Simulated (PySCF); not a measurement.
# Bonding in `CC[P@]1(=S)C=C[C@@H](C)C=C1`

Compound: C8H13PS.
Atom-mapped SMILES: `[CH3:1][CH2:2][P@:3]1(=[S:4])[CH:5]=[CH:6][C@@H:7]([CH3:8])[CH:9]=[CH:10]1` (hydrogens: H11, H12, H13 on C1; H14, H15 on C2; H16 on C5; H17 on C6; H18 on C7; H19, H20, H21 on C8; H22 on C9; H23 on C10)

Geometry (GFN2-xTB, Å), atoms numbered from 1 in this order:
```
atom  x, y, z in Å
C1    -2.922    0.525    0.130
C2    -2.443   -0.728   -0.587
P3    -0.610   -0.918   -0.579
S4     0.018   -2.518   -1.494
C5    -0.107   -0.798    1.146
C6     0.957   -0.086    1.496
C7     1.806    0.716    0.559
C8     2.996   -0.162    0.121
C9     1.107    1.203   -0.673
C10    0.054    0.623   -1.234
H11   -2.640    0.498    1.180
H12   -2.483    1.414   -0.317
H13   -4.006    0.604    0.065
H14   -2.849   -1.635   -0.126
H15   -2.748   -0.733   -1.639
H16   -0.647   -1.409    1.858
H17    1.292   -0.088    2.527
H18    2.206    1.582    1.100
H19    2.624   -1.027   -0.426
H20    3.666    0.402   -0.524
H21    3.551   -0.507    0.990
H22    1.546    2.082   -1.131
H23   -0.374    0.987   -2.160
```

Bond orders from the PBE0/pcSseg-1 density (PySCF). The structure is a single GFN2-xTB conformer in the gas phase; no vibrational or solvent corrections.

(1) How far do the computed orders between heavy atoms stray from the drawn ones?

(2) Give the Mayer order of every bond between heavy atoms, beside its length.

Answers

(1) The largest departure is 0.241, at P3–S4 (drawn double, 1.759). Drawn single, order below 0.88: P3–C5 (0.874) and C10–P3 (0.873).

(2) 
| bond | drawn as | length (Å) | Mayer order |
| --- | --- | --- | --- |
| C1–C2 | single | 1.521 | 1.022 |
| C2–P3 | single | 1.842 | 0.925 |
| P3–S4 | double | 1.947 | 1.759 |
| P3–C5 | single | 1.801 | 0.874 |
| C5–C6 | double | 1.327 | 1.895 |
| C6–C7 | single | 1.498 | 1.038 |
| C7–C8 | single | 1.542 | 0.989 |
| C7–C9 | single | 1.498 | 1.038 |
| C9–C10 | double | 1.327 | 1.895 |
| C10–P3 | single | 1.801 | 0.873 |

By pair of heavy elements: C–C: lowest C7–C8 (0.989, 1.542 Å), highest C5–C6 and C9–C10 (1.895, 1.327 Å). C–P: lowest C10–P3 and P3–C5 (0.873, 1.801 Å), highest C2–P3 (0.925, 1.842 Å); in 2 of the 3 pairs the longer bond (by over 0.003 Å) has the higher order (by 0.02 or more). Bonds named together lie within 0.004.

**Question.** And the bonds to hydrogen?

**Answer.** C–H: 0.93 to 0.96 (13 bonds).

**Question.** Sum the orders of all bonds at each heavy atom with more than one neighbour and set the sums beside the valence in the SMILES.

**Answer.** C1 3.907 (drawn 4), C2 3.816 (drawn 4), P3 4.431 (drawn 5), C5 3.706 (drawn 4), C6 3.888 (drawn 4), C7 3.992 (drawn 4), C8 3.864 (drawn 4), C9 3.888 (drawn 4), C10 3.705 (drawn 4). Orders between atoms that aren't bonded are not in these sums.

Mayer orders depend on the basis set.

The run behind these numbers computed NMR shieldings as well. Rough CPU time on one thread of a shared machine: about 2.8 min.

Time and hardware: the PBE0/pcSseg-1 NMR shielding run behind this (23 atoms in its input) took 2.9 min on one thread (processor not recorded).
